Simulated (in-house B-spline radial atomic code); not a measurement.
Binding energies in Am

NIST's tabulated ground configuration is [Rn] 5f7 7s2; each binding energy is the energy of the ion with one electron taken from that subshell, relaxed, less that of the parent. All numbers are computed (Dirac-Kohn-Sham B3LYP, spherical fractional occupations; Fermi nucleus of rms radius 5.9048 fm) with a B-spline radial code for spherical atoms, not measured. Energies include first-order Breit, QED and recoil terms.

Caution: exact exchange at fractional occupations of open shells leaves self-interaction of up to several eV.

```
subshell  X-ray name  binding energy (eV)   -ε (eV)  relaxation (eV)
      1s           K               125239  125244.4           -729.4
      2s          L1                23739   23720.2           -133.1
   2p1/2          L2              22983.6   22917.9           -178.0
   2p3/2          L3              18503.9   18422.3           -143.7
      3s          M1               6078.7    6066.8            -36.6
   3p1/2          M2               5712.2    5695.9            -40.4
   3p3/2          M3               4673.7    4649.3            -37.1
   3d3/2          M4               4096.2    4059.2            -45.9
   3d5/2          M5               3889.9    3851.0            -44.9
      4s          N1                 1592    1583.4            -14.7
   4p1/2          N2               1422.4    1413.2            -14.9
   4p3/2          N3               1147.3    1135.2            -14.7
   4d3/2          N4                  877     863.5            -14.9
   4d5/2          N5                827.1     812.8            -15.0
   4f5/2          N6                470.9     454.9            -15.9
   4f7/2          N7                457.8     441.3            -16.0
      5s          O1                364.2     359.0             -6.7
   5p1/2          O2                295.8     290.6             -6.5
   5p3/2          O3                228.4     222.2             -6.7
   5d3/2          O4                127.1     121.0             -6.2
   5d5/2          O5                117.1     110.7             -6.4
      6s          P1                57.35     53.21            -4.42
   6p1/2          P2                36.85     32.85            -4.19
   6p3/2          P3                 26.1     21.94            -4.21
      5f           -                 7.64      2.37            -5.16
      7s           -                 6.69      4.38            -2.33
```

Relaxation = -ε minus the binding energy without Breit, QED and recoil terms. With a density functional, K lines can miss by some tenths of a per cent, more in light atoms.

Emission lines follow as differences of binding energies, with λ = 12398.42 eV·Å / E:

| line | holes | energy (eV) | wavelength (Å) |
| --- | --- | --- | --- |
| K-L3 | 1s → 2p3/2 | 106735.2 | 0.11616 |
| K-L2 | 1s → 2p1/2 | 102255.5 | 0.12125 |
| K-M3 | 1s → 3p3/2 | 120565.4 | 0.10284 |
| L3-M5 | 2p3/2 → 3d5/2 | 14614.0 | 0.84839 |
| L2-M4 | 2p1/2 → 3d3/2 | 18887.4 | 0.65644 |
| L1-M3 | 2s → 3p3/2 | 19065.3 | 0.65031 |
| L3-M1 | 2p3/2 → 3s | 12425.2 | 0.99784 |
| L2-N4 | 2p1/2 → 4d3/2 | 22106.6 | 0.56085 |
| M5-N7 | 3d5/2 → 4f7/2 | 3432.1 | 3.6125 |
| M4-N6 | 3d3/2 → 4f5/2 | 3625.3 | 3.42 |

Question: What screening constant σ does Moseley's law, E = (3/4)·13.6057 eV·(Z - σ)², need for K-L3?

Answer: σ = -7.27.

Moseley's non-relativistic formula needs a falling, then negative, screening constant for heavy elements, because relativity binds the 1s electron more strongly than the formula allows.

Question: What does it cost to remove both a 3p3/2 and a 3d3/2 electron?

Answer: 8861.3 eV, which is 91.43 eV more than the two single binding energies together.

Question: What does it cost to remove both a 4s and a 6s electron?

Answer: 1662 eV, which is 12.68 eV more than the two single binding energies together.

Question: What does it cost to remove both a 1s and a 2p3/2 electron?

Answer: 144210 eV, which is 469.2 eV more than the two single binding energies together.

Cost: 40 timed runs behind this took 1.8 to 2.6 s of wall time each (median 1.9 s), on one thread (processor not recorded).
